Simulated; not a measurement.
H5B2Si, SMILES `B[B-][SiH3]` (charge -1, multiplicity 3).

Cartesian coordinates (Å):
SMILES: B[B-][SiH3]
```xyz
8

B      1.9726    -0.3606    -0.1771
B      0.4930     0.2821    -0.2914
Si    -1.4176     0.2987     0.1024
H      2.9636     0.1145    -0.7031
H      2.2092    -1.3810     0.4519
H     -1.8803     1.5478     0.8124
H     -2.0538    -0.7895     0.9603
H     -2.2915     0.2587    -1.1277
```
Charge -1, spin multiplicity 3.

### Question
Give the CASSCF energy and the corrected energy for frozen-core SC-NEVPT2@CASSCF(2e,2o)/aug-cc-pVTZ // PBE0-D3(BJ)/def2-TZVPD run with an electronic-structure code.

### Answer

* **CASSCF energy**: -341.1524 Ha (equal to the ROHF energy, since a triplet with two electrons in two orbitals is a single configuration)
* **corrected energy**: -341.4858 Ha
